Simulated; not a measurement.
Isolated molecules relaxed with PBE0-D4/def2-TZVP; ΔE leaves out vibrations. CCSD(T)/CBS adds triple-zeta CCSD(T) − MP2 to the extrapolated MP2 energy (def2 sets, frozen cores). Functionals use def2-TZVPP. HSE06 is defined as in plane-wave codes. For Mg outer-core shells are correlated without core-valence functions, which leaves a few kJ/mol of doubt a bond. One conformer a species, not always the lowest.

`[SiH3][O][Mg][SH]` + `CBN` → `[MgH][SH]` + `CB(N)O[SiH3]`  (redistribution)

Q: Is it downhill or uphill in electronic energy at CCSD(T)/CBS, and by how much? (Estimate.)

A: Computed: Uphill: ΔE = +44.0 kJ/mol.

Q: What do these levels give: BLYP-D4, B97M-V, PBE0-D4, r2SCAN0-D4, BHLYP-D4, PBE-QIDH, PBE, PBE0, HSE06, MP2/def2-SVP, CCSD(T)/def2-TZVPP, MP2/CBS(def2)? (An estimate is asked.)

A: the program gave: BLYP-D4 30.6, B97M-V 9.8, PBE0-D4 26.6, r2SCAN0-D4 30.8, BHLYP-D4 28.7, PBE-QIDH 33.9, PBE 32.9, PBE0 31.3, HSE06 31.0, MP2/def2-SVP 43.6, CCSD(T)/def2-TZVPP 34.2, MP2/CBS(def2) 51.2 kJ/mol.

Largest T1 diagnostic among the species: 0.011.

Leaving LDA and LC-ωPBE aside and taking each functional with its dispersion term where it has one, the values, not all of them listed here, spread over 29.9 kJ/mol, from B97M-V to B2PLYP. LDA lies −18.6 kJ/mol from PBE without D4. From BLYP to BHLYP (50 % exact exchange), in def2-TZVPP and without D4, ΔE moves by −7.1 kJ/mol. In def2-TZVPP, CCSD(T) changes the Hartree–Fock value by +3.2 kJ/mol (the triples alone add −0.8 kJ/mol) and MP2 changes it by +10.4 kJ/mol.

Wall-clock times of runs on species here (4 to 13 atoms): BLYP-D4/def2-TZVPP single point (4 runs), 0.6 to 2.4 s each; CCSD(T)/def2-SVP single point (4 runs), 0.35 to 6.5 s each; BHLYP-D4/def2-TZVPP single point (4 runs), 0.7 to 4 s each; B97M-V/def2-TZVPP single point (4 runs), 2 to 12 s each; PBE0-D4/def2-TZVP relaxation (4 runs), 3.2 to 94 s each; PBE0-D4/def2-TZVP vibrational analysis (4 runs), 12 s to 2.8 min each. They ran on 2 to 4 threads (processor not recorded). The program was a development build.
